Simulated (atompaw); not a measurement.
# Building the PAW (atompaw) potential for indium (LDA (PW92), scalar-relativistic).

atompaw 4.2.0.5 was run on this input:

```
In 49
LDA-PW scalarrelativistic loggrid 1500 logderivrange -3 5 201
5 5 4 0 0 0
5 1 1
0 0 0
c
c
c
c
v
c
c
c
v
c
c
2
3.00 2.30 3.00 2.75
y
2.6
n
y
0.2
n
y
-0.2
y
2.3
n
custom polynom vanderbiltortho sinc
3 0.5 ultrasoft
3.00
2.10
3.00
3.00
2.60
3.00
PWSCFOUT
UPFDX 0.0125d0 UPFXMIN -7.d0 UPFZMESH 49.d0
END
```

Command:

```bash
atompaw < In.input > In.log
```

The program printed (summary file):

```
Completed calculations for In (AE)

 Exchange-correlation type: LDA, Perdew-Wang correlation

 Radial integration grid is logarithmic
 r0 =   1.7725997E-04 h =   8.6857385E-03   n =      1500 rmax =   8.0000000E+01

 Scalar relativistic calculation

 AEatom converged in  31 iterations
   nz     =  49.00
   delta  =       5.990300267827E-17

 All Electron Orbital energies:
  n  l      occupancy      energy
  1  0      2.0000000E+00 -2.0374664E+03
  2  0      2.0000000E+00 -3.0513419E+02
  3  0      2.0000000E+00 -5.7862362E+01
  4  0      2.0000000E+00 -8.7806652E+00
  5  0      2.0000000E+00 -6.2341875E-01
  2  1      6.0000000E+00 -2.7404554E+02
  3  1      6.0000000E+00 -4.7680952E+01
  4  1      6.0000000E+00 -5.7367091E+00
  5  1      1.0000000E+00 -1.9830013E-01
  3  2      1.0000000E+01 -3.1825286E+01
  4  2      1.0000000E+01 -1.3757112E+00

 Total energy
   Total                    :   -11752.89425147985094

 ---
 Completed calculations for In (SC)

 Exchange-correlation type: LDA, Perdew-Wang correlation

 Radial integration grid is logarithmic
 r0 =   1.7725997E-04 h =   8.6857385E-03   n =      1500 rmax =   8.0000000E+01

 Scalar relativistic calculation

 SCatom converged in   1 iterations
   nz     =  49.00
   delta  =       1.148905419902E-18

 Valence Electron Orbital energies:
  n  l      occupancy      energy
   5  0      2.0000000E+00 -6.2341875E-01
   5  1      1.0000000E+00 -1.9830013E-01

 Total energy
   Total                    :   -11752.89425147983820
   Valence                  :     -310.45406396279708

 PAW parameters:
       lmax =            2
         rc =    3.0004450390628121
        irc =         1122
   rc_shape =    2.3121339436317396
    rc_vloc =    3.0004450390628121
    rc_core =    2.7508167794393614
   Vloc: Non norm-conserving form with l= 3;e=   5.0000E-01
   Projector type: polynomial pseudization + Vanderbilt ortho.
   Sinc^2 compensation charge shape zeroed at   2.3121E+00

 Number of basis functions     6
 No.   n  nodes  l      Energy         Cp coeff         Occ
  1    5    4    0   -0.6234187E+00  0.5431413E+01  0.2000000E+01
  2  999    5    0    0.2600000E+01  0.2298063E+01  0.0000000E+00
  3    5    3    1   -0.1983001E+00  0.8764123E+03  0.1000000E+01
  4  999    4    1    0.2000000E+00  0.1129251E+03  0.0000000E+00
  5  999    2    2   -0.2000000E+00 -0.4856545E+02  0.0000000E+00
  6  999    3    2    0.2300000E+01 -0.7158186E+00  0.0000000E+00

 Eigenvalues of overlap operator (in the basis of projectors):
    1        1.66012251E-01
    2        3.48846145E-01
    3        4.69255379E-01
    4        3.01905049E+01
    5        8.20553252E+01
    6        5.04624800E+02

 Orbital leakage outside PAW augmentation regions
   orb  is_core?  %out_of_sphere
   1 0    T           0.00
   2 0    T          -0.00
   3 0    T           0.00
   4 0    T           0.00
   5 0    F          28.86
   2 1    T           0.00
   3 1    T           0.00
   4 1    T           0.01
   5 1    F          61.92
   3 2    T           0.00
   4 2    T           0.74

 Summary of PAW energies
   Total valence energy     :   -310.45406545238484
   Smooth energy            :      3.00935319984868
   One center               :   -313.46341865223354
   Smooth kinetic           :      1.35044871641547
   Vloc energy              :     -0.11979420329460
   Smooth exch-corr         :     -2.71249164995325
   One-center xc            :   -305.80186116528017
```

The run took about 4.2 s on one core of a shared server CPU.
